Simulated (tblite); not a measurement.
Parent: `[CH3:1][SiH2:2][CH2:3][C@H:4]([SiH3:5])[C:6]([CH3:7])=[O:8]` with C1–Si2–C3–C4 -175°, Si2–C3–C4–Si5 -174°, C3–C4–C6–C7 -149°, C5H14OSi2.

The geometries are computed with GFN2-xTB (gas phase). One conformer each, not checked by frequencies here.

```
coordinate of the parent    value
                  C1–Si2  1.895 Å
                  Si2–C3  1.905 Å
                   C3–C4  1.528 Å
                  C4–Si5  1.922 Å
                   C4–C6  1.491 Å
                   C6–C7  1.511 Å
                   C6=O8  1.210 Å
               C1–Si2–C3   109.1°
               Si2–C3–C4   111.8°
               C3–C4–Si5   109.9°
                C3–C4–C6   111.7°
               Si5–C4–C6   106.4°
                C4–C6–C7   115.1°
                C4–C6–O8   122.8°
                C7–C6–O8   122.0°
```

How does the shared frame change in `[CH3:1][NH:2][C:3](=[O:4])[C@@H:5]([SiH3:6])[CH2:7][SiH2:8][CH3:9]` with C1–N2–C3–O4 -2°, N2–C3–C5–Si6 -177°, C3–C5–C7–Si8 -60°, C5–C7–Si8–C9 50°, C5H15NOSi2? Atoms pair as C1 = C9, Si2 = Si8, C3 = C7, C4 = C5, Si5 = Si6, C6 = C3, O8 = O4 (parent first).

| parent | relative | value in the relative | change |
| --- | --- | --- | --- |
| C1–Si2 | C9–Si8 | 1.896 Å | +0.001 |
| Si2–C3 | Si8–C7 | 1.909 Å | +0.004 |
| C3–C4 | C7–C5 | 1.530 Å | +0.002 |
| C4–Si5 | C5–Si6 | 1.916 Å | -0.006 |
| C4–C6 | C5–C3 | 1.498 Å | +0.007 |
| C6=O8 | C3=O4 | 1.224 Å | +0.014 |
| C1–Si2–C3 | C9–Si8–C7 | 112.8° | +3.7 |
| Si2–C3–C4 | Si8–C7–C5 | 116.9° | +5.1 |
| C3–C4–Si5 | C7–C5–Si6 | 116.7° | +6.8 |
| C3–C4–C6 | C7–C5–C3 | 115.0° | +3.3 |
| Si5–C4–C6 | Si6–C5–C3 | 101.9° | -4.5 |
| C4–C6–O8 | C5–C3–O4 | 119.2° | -3.6 |

Of the parent's bonds, C6–O8 changes most (+0.014 Å). Bonds of the relative outside the shared frame: C1–N2 1.442, N2–C3 1.345 Å. Point group C1 → C1.

How does the shared frame change in `[CH3:1][S:2][SiH2:3][CH2:4][C@H:5]([SiH3:6])[C:7]([CH3:8])=[O:9]` with C1–S2–Si3–C4 177°, S2–Si3–C4–C5 152°, Si3–C4–C5–Si6 148°, C4–C5–C7–C8 -179°, C5H14OSSi2? Atoms pair as Si2 = Si3, C3 = C4, C4 = C5, Si5 = Si6, C6 = C7, C7 = C8, O8 = O9 (parent first).

```tsv
parent	relative	value in the relative	change
Si2–C3	Si3–C4	1.905 Å	0.000
C3–C4	C4–C5	1.524 Å	-0.004
C4–Si5	C5–Si6	1.923 Å	+0.001
C4–C6	C5–C7	1.478 Å	-0.013
C6–C7	C7–C8	1.502 Å	-0.009
C6=O8	C7=O9	1.218 Å	+0.008
Si2–C3–C4	Si3–C4–C5	112.4°	+0.6
C3–C4–Si5	C4–C5–Si6	110.0°	+0.1
C3–C4–C6	C4–C5–C7	110.9°	-0.8
Si5–C4–C6	Si6–C5–C7	111.0°	+4.6
C4–C6–C7	C5–C7–C8	118.0°	+2.9
C4–C6–O8	C5–C7–O9	121.1°	-1.7
C7–C6–O8	C8–C7–O9	120.8°	-1.2
```

Of the parent's bonds, C4–C6 changes most (-0.013 Å). Bonds of the relative outside the shared frame: C1–S2 1.810, S2–Si3 2.181 Å. Point group C1 → C1.

How does the shared frame change in `[CH3:1][SiH2:2][CH2:3][C@@H:4]([SiH3:5])[CH:6]=[O:7]` with C1–Si2–C3–C4 180°, Si2–C3–C4–Si5 174°, C3–C4–C6–O7 153°, C4H12OSi2? Atoms pair as C1 = C1, Si2 = Si2, C3 = C3, C4 = C4, Si5 = Si5, C6 = C6, O8 = O7 (parent first).

| parent | relative | value in the relative | change |
| --- | --- | --- | --- |
| C1–Si2 | C1–Si2 | 1.897 Å | +0.002 |
| Si2–C3 | Si2–C3 | 1.909 Å | +0.004 |
| C3–C4 | C3–C4 | 1.525 Å | -0.003 |
| C4–Si5 | C4–Si5 | 1.930 Å | +0.008 |
| C4–C6 | C4–C6 | 1.473 Å | -0.018 |
| C6=O8 | C6=O7 | 1.205 Å | -0.005 |
| C1–Si2–C3 | C1–Si2–C3 | 108.5° | -0.6 |
| Si2–C3–C4 | Si2–C3–C4 | 112.1° | +0.3 |
| C3–C4–Si5 | C3–C4–Si5 | 111.1° | +1.2 |
| C3–C4–C6 | C3–C4–C6 | 113.5° | +1.8 |
| Si5–C4–C6 | Si5–C4–C6 | 105.3° | -1.1 |
| C4–C6–O8 | C4–C6–O7 | 126.0° | +3.2 |

Of the parent's bonds, C4–C6 changes most (-0.018 Å). Point group C1 → C1.

How does the shared frame change in `[CH3:1][SiH2:2][CH2:3][C@H:4]([SiH2:5][F:6])[C:7]([CH3:8])=[O:9]` with C1–Si2–C3–C4 141°, Si2–C3–C4–Si5 169°, C3–C4–Si5–F6 54°, C3–C4–C7–C8 178°, C5H13FOSi2? Atoms pair as C1 = C1, Si2 = Si2, C3 = C3, C4 = C4, Si5 = Si5, C6 = C7, C7 = C8, O8 = O9 (parent first).

| parent | relative | value in the relative | change |
| --- | --- | --- | --- |
| C1–Si2 | C1–Si2 | 1.906 Å | +0.011 |
| Si2–C3 | Si2–C3 | 1.915 Å | +0.010 |
| C3–C4 | C3–C4 | 1.530 Å | +0.002 |
| C4–Si5 | C4–Si5 | 1.909 Å | -0.013 |
| C4–C6 | C4–C7 | 1.494 Å | +0.003 |
| C6–C7 | C7–C8 | 1.507 Å | -0.004 |
| C6=O8 | C7=O9 | 1.210 Å | 0.000 |
| C1–Si2–C3 | C1–Si2–C3 | 104.9° | -4.2 |
| Si2–C3–C4 | Si2–C3–C4 | 113.4° | +1.6 |
| C3–C4–Si5 | C3–C4–Si5 | 110.0° | +0.1 |
| C3–C4–C6 | C3–C4–C7 | 110.7° | -1.0 |
| Si5–C4–C6 | Si5–C4–C7 | 112.8° | +6.4 |
| C4–C6–C7 | C4–C7–C8 | 116.8° | +1.7 |
| C4–C6–O8 | C4–C7–O9 | 121.6° | -1.2 |
| C7–C6–O8 | C8–C7–O9 | 121.6° | -0.4 |

Of the parent's bonds, C4–Si5 changes most (-0.013 Å). Bonds of the relative outside the shared frame: Si5–F6 1.610 Å. Point group C1 → C1.

Cost: 5 timed runs behind this (GFN2-xTB geometry optimisation; inputs of 19 to 24 atoms) took 1.3 to 4.7 s of wall time each (median 2.4 s), on one thread of Arm Neoverse N1. The hosts were shared with other jobs.
